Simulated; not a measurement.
Reactions of GeH8N2Si, SMILES `N[SiH](N)[GeH3]`.

Computed with an electronic-structure code on PBE0-D4/def2-TZVP structures; ΔE is electronic, products minus reactants. CCSD(T)/CBS adds triple-zeta CCSD(T) − MP2 to the extrapolated MP2 energy (def2 sets, frozen cores). This one scheme is used for every species. Double bonds are as drawn, so ΔE can hold a change between cis and trans. DFT in def2-TZVPP. For Ga, Ge outer-core shells are correlated without core-valence functions, which leaves a few kJ/mol of doubt a bond. Scalar relativity is left out up to krypton. Each species was taken in one conformer, which may not be the lowest.

```json
{"reaction": "`N[SiH](N)[GeH3]` + `[AlH2][NH][SiH3]` → `N[SiH](N)N[SiH3]` + `[AlH2][GeH3]`", "PBE-D4 (eV)": "0.13"}
{"reaction": "`N[SiH](N)[GeH3]` + `[F][GaH][Cl]` → `N[SiH2][GeH3]` + `[NH2][Ga]([F])[Cl]`", "PBE-D4 (eV)": "0.29"}
{"reaction": "`N[SiH](N)[GeH3]` + propene → `C=C[CH2][GeH3]` + `N[SiH2]N`", "PBE-D4 (eV)": "0.37"}
{"reaction": "`N[SiH](N)[GeH3]` + `C=CCO[SiH3]` → `N[SiH](N)O[SiH3]` + `C=C[CH2][GeH3]`", "PBE-D4 (eV)": "-1.86"}
{"reaction": "`N[SiH](N)[GeH3]` + `N=CNCS` → `N=C[SiH](N)N` + `SC[NH][GeH3]`", "PBE-D4 (eV)": "0.58"}
{"reaction": "`N[SiH](N)[GeH3]` + `CN[SiH3]` → `C[N]([SiH3])[GeH3]` + `N[SiH2]N`", "PBE-D4 (eV)": "0.19"}
{"reaction": "`N[SiH](N)[GeH3]` + `N=C=S` → `S=C=[N][GeH3]` + `N[SiH2]N`", "PBE-D4 (eV)": "-0.17"}
{"reaction": "`N[SiH](N)[GeH3]` + `N[SiH2]S` → `S[SiH2][GeH3]` + `N[SiH](N)N`", "PBE-D4 (eV)": "-0.23"}
{"reaction": "`N[SiH](N)[GeH3]` + `CB(N)[SiH3]` → `N[B]([SiH3])[GeH3]` + `C[SiH](N)N`", "PBE-D4 (eV)": "0.15"}
{"reaction": "`N[SiH](N)[GeH3]` + `F/C=C\\S` → `F/C=[CH]/[GeH3]` + `N[SiH](N)S`", "PBE-D4 (eV)": "-0.84"}
```

Problem. Give the CCSD(T)/CBS values in the same order. (An estimate is asked.)

Solution. The calculation gave: 0.10, 0.23, 0.24, -2.15, 0.30, 0.00, -0.41, -0.26, 0.05, -1.05 eV.

Largest T1 diagnostic: 0.019, for `N=C=S`.

Wall-clock times of runs on species here (4 to 14 atoms): PBE-D4/def2-TZVPP single point (28 runs), 1.1 to 18 s each on 2 to 4 threads, plus one NVIDIA H100 GPU for one of the runs; PBE0-D4/def2-TZVP vibrational analysis (20 runs), 20 s to 9.5 min each on 2 to 4 threads. They ran on various AMD EPYC, Arm Neoverse and Intel Xeon processors (where recorded). Some hosts and some GPUs were shared, so the times are rough. The program was a development build.
